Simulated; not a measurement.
Reactions of H6O3Si2 (`O[SiH2][SiH](O)O`).

Isolated molecules relaxed with PBE0-D4/def2-TZVP; ΔE leaves out vibrations. CCSD(T)/CBS adds triple-zeta CCSD(T) − MP2 to the extrapolated MP2 energy (def2 sets, frozen cores). This one scheme is used for every species, atoms too. DFT in def2-TZVPP. Open shells (•) are unrestricted, without spin–orbit coupling. Elements past krypton have def2 core potentials. Bonds to Sn are less sure, by a few kJ/mol each and by 10 to 20 or more in all where they break to atoms, as the def2 sets lack core-valence functions. One conformer a species, not always the lowest.

```json
{"reaction": "`O[SiH2][SiH](O)O` + `F[C](F)F`• → `O[SiH][SiH](O)O`• + `FC(F)F`", "CCSD/CBS(def2) (eV)": "-0.83", "PBE-D4 (eV)": "-0.85", "MP2/CBS(def2) (eV)": "-0.88", "ωB97X-V (eV)": "-0.75", "CCSD(T)/CBS(def2) (eV)": "-0.85"}
{"reaction": "`O[SiH2][SiH](O)O` → `[OH]`• + `O[SiH](O)[SiH2]`•", "CCSD/CBS(def2) (eV)": "5.26", "PBE-D4 (eV)": "5.19", "MP2/CBS(def2) (eV)": "5.70", "ωB97X-V (eV)": "5.31", "CCSD(T)/CBS(def2) (eV)": "5.36"}
{"reaction": "`O[SiH2][SiH](O)O` → `O[SiH](O)O` + `[SiH2]`", "CCSD/CBS(def2) (eV)": "1.83", "PBE-D4 (eV)": "2.10", "MP2/CBS(def2) (eV)": "2.05", "ωB97X-V (eV)": "2.04", "CCSD(T)/CBS(def2) (eV)": "1.89"}
{"reaction": "`O[SiH2][SiH](O)O` + `[CH3][Sn][NH2]` → `C[SiH2][SiH](O)O` + `[NH2][Sn][OH]`", "CCSD/CBS(def2) (eV)": "-0.06", "PBE-D4 (eV)": "-0.15", "MP2/CBS(def2) (eV)": "-0.08", "ωB97X-V (eV)": "-0.10", "CCSD(T)/CBS(def2) (eV)": "-0.07"}
{"reaction": "`O[SiH2][SiH](O)O` + `O[SiH2]O` → `O[SiH2]O[SiH](O)O` + `O[SiH3]`", "CCSD/CBS(def2) (eV)": "-1.67", "PBE-D4 (eV)": "-1.31", "MP2/CBS(def2) (eV)": "-1.69", "ωB97X-V (eV)": "-1.58", "CCSD(T)/CBS(def2) (eV)": "-1.64"}
{"reaction": "`O[SiH2][SiH](O)O` + `BO[SiH2]S` → `BO[SiH2][SiH2]O` + `O[SiH](O)S`", "CCSD/CBS(def2) (eV)": "-0.04", "PBE-D4 (eV)": "-0.01", "MP2/CBS(def2) (eV)": "-0.03", "ωB97X-V (eV)": "-0.03", "CCSD(T)/CBS(def2) (eV)": "-0.03"}
{"reaction": "`O[SiH2][SiH](O)O` → `O[SiH3]` + `O[Si]O`", "CCSD/CBS(def2) (eV)": "1.17", "PBE-D4 (eV)": "1.24", "MP2/CBS(def2) (eV)": "1.26", "ωB97X-V (eV)": "1.29", "CCSD(T)/CBS(def2) (eV)": "1.18"}
{"reaction": "`O[SiH2][SiH](O)O` → `O[SiH2]`• + `O[SiH]O`•", "CCSD/CBS(def2) (eV)": "3.46", "PBE-D4 (eV)": "3.27", "MP2/CBS(def2) (eV)": "3.50", "ωB97X-V (eV)": "3.53", "CCSD(T)/CBS(def2) (eV)": "3.51"}
{"reaction": "`O[SiH2][SiH](O)O` → H• + `O[SiH][SiH](O)O`•", "CCSD/CBS(def2) (eV)": "4.12", "PBE-D4 (eV)": "3.80", "MP2/CBS(def2) (eV)": "4.03", "ωB97X-V (eV)": "4.09", "CCSD(T)/CBS(def2) (eV)": "4.12"}
{"reaction": "`O[SiH2][SiH](O)O` + `CB(N)S` → `N[SiH](O)[SiH2]O` + `CB(O)S`", "CCSD/CBS(def2) (eV)": "0.30", "PBE-D4 (eV)": "0.27", "MP2/CBS(def2) (eV)": "0.31", "ωB97X-V (eV)": "0.28", "CCSD(T)/CBS(def2) (eV)": "0.29"}
```

Largest T1 diagnostic: 0.017, for `[NH2][Sn][OH]`.

Wall times of runs on species here (2 to 13 atoms): PBE-D4/def2-TZVPP single point (23 runs), 0.3 to 16 s each on 2 to 4 threads, plus one NVIDIA H100 GPU for one of the runs; wB97X-V/def2-TZVPP single point (23 runs), 0.7 to 22 s each on 2 to 4 threads, plus one NVIDIA H100 GPU for one of the runs; CCSD(T)/def2-TZVPP single point (23 runs), 0.35 s to 4.8 min each on 2 to 4 threads, plus one NVIDIA H100 GPU for 2 of the runs; PBE0-D4/def2-TZVP vibrational analysis (20 runs), 0.9 s to 3 min each on 2 to 4 threads. They ran on various AMD EPYC, Arm Neoverse and Intel Xeon processors (where recorded). Some hosts and some GPUs were shared, so the times are rough. The program was a development build.
